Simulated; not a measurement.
A set of 12 reactions (ligand exchange), with CCSD(T)/CBS values in kJ/mol:

```csv
reaction,ΔE
`C[Si](C)(F)[SeH]` + H₂Se → `C[Si](C)([SeH])[SeH]` + H–F,65.9
`C=C[Si](O)(Cl)O[SiH3]` + HCl → `C=C[Si](O)(Cl)Cl` + `O[SiH3]`,30.3
`N[SiH](N)Cl` + `N[SiH3]` → `N[SiH](N)N[SiH3]` + HCl,35.7
`[NH2][Sn][Cl]` + H–F → `[NH2][Sn][F]` + HCl,33.5
`BB1CO1` + HCl → `ClB1CO1` + BH₃,-71.8
`[CH3][In]([CH3])[NH2]` + HCl → `[CH3][In]([NH2])[Cl]` + CH₄,-156.4
`C[CH2][Mg][CH2]C` + HCl → `C[CH2][Mg][Cl]` + `CC`,-243.1
`CC(=S)O[SiH2]O` + `OCF` → `O[SiH2]OCF` + `CC(O)=S`,-27.9
`[K][I]` + NH₃ → `[NH2][K]` + HI,270.6
`CC[Si]N` + H₂S → `CC[Si]S` + NH₃,3.9
`OCBCl` + H₂Se → `ClB[SeH]` + CH₃OH,-70.1
`C[SiH]([SiH3])[SbH2]` + `C=N` → `C=N[SiH](C)[SiH3]` + `[SbH3]`,12.7
```

Isolated molecules relaxed with PBE0-D4/def2-TZVP; ΔE leaves out vibrations. CCSD(T)/CBS adds triple-zeta CCSD(T) − MP2 to the extrapolated MP2 energy (def2 sets, frozen cores). This one scheme is used for every species. Functionals use def2-TZVPP. B3LYP here is the variant with VWN-RPA as its local correlation; programs differ in this. def2 core potentials past Kr. For I, In, K, Mg, Sb, Se, Sn outer-core shells are correlated without core-valence functions, which leaves a few kJ/mol of doubt a bond. Scalar relativity is left out up to krypton. One conformer a species, not always the lowest.

(1) Give the mean, mean absolute and largest difference (level minus CCSD(T)/CBS, kJ/mol) for: B3LYP-D4, ωB97M-V, B2PLYP, PBE0, B3LYP, HF/def2-TZVPP, MP2/def2-TZVPP, CCSD/def2-TZVPP, CCSD(T)/def2-TZVPP, HF/def2-QZVPP, MP2/def2-QZVPP, SCS-MP2/def2-QZVPP, HF/CBS(def2), MP2/CBS(def2). (Estimate.)

The largest T1 diagnostic in the set is 0.017, for `[NH2][Sn][F]` (customary mark 0.02).

CCSD(T)/CBS is a level of theory with its own doubt, and the functionals carry their triple-zeta basis error, so these figures describe this set and don't rank the functionals.

Results:

(1) Computed: 
| level | mean | mean absolute | largest |
| --- | --- | --- | --- |
| B3LYP-D4 | -0.4 | 3.9 | 9.9 |
| ωB97M-V | 0.3 | 5.1 | 11.3 |
| B2PLYP | -0.9 | 5.6 | 15.6 |
| PBE0 | 0.4 | 5.3 | -11.9 |
| B3LYP | -0.3 | 7.6 | 24.0 |
| HF/def2-TZVPP | 1.2 | 18.0 | 52.0 |
| MP2/def2-TZVPP | -1.3 | 4.0 | -11.1 |
| CCSD/def2-TZVPP | 1.3 | 4.6 | 10.6 |
| CCSD(T)/def2-TZVPP | 0.6 | 3.3 | -6.8 |
| HF/def2-QZVPP | 1.0 | 18.3 | 46.2 |
| MP2/def2-QZVPP | -1.7 | 3.4 | -9.7 |
| SCS-MP2/def2-QZVPP | -1.5 | 3.3 | -9.3 |
| HF/CBS(def2) | 0.9 | 18.3 | 45.4 |
| MP2/CBS(def2) | -1.9 | 4.7 | -10.8 |

Wall-clock times of runs on species here (2 to 15 atoms): PBE0-D4/def2-TZVPP single point (40 runs), 0.15 to 12 s each on 2 to 4 threads, plus one NVIDIA H100 GPU for 6 of the runs; wB97M-V/def2-TZVPP single point (40 runs), 0.55 to 31 s each on 2 to 4 threads, plus one NVIDIA H100 GPU for 6 of the runs; CCSD(T)/def2-QZVPP single point (16 runs), 0.75 s to 4.8 min each on 2 to 4 threads, plus one NVIDIA H100 GPU for 2 of the runs; PBE0-D4/def2-TZVP vibrational analysis (34 runs), 1.2 s to 6.8 min each on 2 to 4 threads, plus one NVIDIA H100 GPU for 3 of the runs. They ran on various AMD EPYC and Arm Neoverse processors (where recorded). Some hosts and some GPUs were shared, so the times are rough. The program was a development build.
